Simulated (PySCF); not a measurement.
## Finite-field polarisability of Ni²⁺ (nickel, charge +2)

[Ar] 3d8, high-spin 3F determinant. All numbers are calculated (PySCF 2.14, no relativity, point nucleus, in aug-cc-pVDZ (7s6p4d2f, 59 functions)). Frozen: [Ar]. Energy changes in a uniform field (μhartree):

```
axis  F (au)        HF       MP2      CCSD   CCSD(T)
   x  0.0088   -99.673  -113.028  -110.469  -111.869
   x  0.0176  -398.777  -452.246  -441.998  -447.607
   y  0.0088   -99.673  -113.028  -110.469  -111.869
   y  0.0176  -398.777  -452.246  -441.998  -447.607
   z  0.0088   -99.673  -113.028  -110.469  -111.869
   z  0.0176  -398.777  -452.246  -441.998  -447.607
```

Derive α along x at CCSD(T) from the two fields.

With ΔE = −αF²/2 − γF⁴/24, α = −(16 ΔE(F) − ΔE(2F))/(6F²) = 2.889 bohr³.

And the mean polarisability at each level?

HF 2.574, MP2 2.919, CCSD 2.853, CCSD(T) 2.889 bohr³.

A double-zeta set is small for polarisabilities.
